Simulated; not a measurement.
`C[CH2][Mg][O]C` + `O[SiH](O)[SiH3]` → `CO[SiH](O)[SiH3]` + `C[O][Mg][CH3]`  (substitution at a C–C bond)

Program: an electronic-structure code. Geometries: PBE0-D4/def2-TZVP. ΔE: electronic, gas phase. CCSD(T)/CBS adds triple-zeta CCSD(T) − MP2 to the extrapolated MP2 energy (def2 sets, frozen cores). This one scheme is used for every species. Functionals use def2-TZVPP. For Mg outer-core shells are correlated without core-valence functions, which leaves a few kJ/mol of doubt a bond. Each species was taken in one conformer, which may not be the lowest.

| level | ΔE (kJ/mol) |
| --- | --- |
| ωB97M-V | 27.1 |
| PBE0 | 30.5 |

(1) What does CCSD(T)/CBS give? (Estimate.)

Largest T1 diagnostic among the species: 0.013.

## Answers

(1) The program gave: +30.7 kJ/mol. The listed levels differ from it by -3.6, -0.2 kJ/mol.

In def2-TZVPP, CCSD(T) changes the Hartree–Fock value by +9.2 kJ/mol (the triples alone add +0.4 kJ/mol) and MP2 changes it by +13.5 kJ/mol. At CCSD(T), def2-SVP lies −5.9 kJ/mol from the extrapolated value and def2-TZVPP −1.5 kJ/mol.

CCSD(T)/CBS has its own doubt, a few kJ/mol and more with outer-core shells, so smaller differences from it don't rank the levels.

Wall-clock times of runs on species here: CCSD(T)/def2-TZVPP single point (4 runs), 4.2 s to 5.9 min each. They ran on 2 to 4 threads of AMD EPYC 7R13 or Arm Neoverse V2 (where recorded), plus one NVIDIA H100 GPU for one of the runs. Some shared hosts and GPUs; development build.
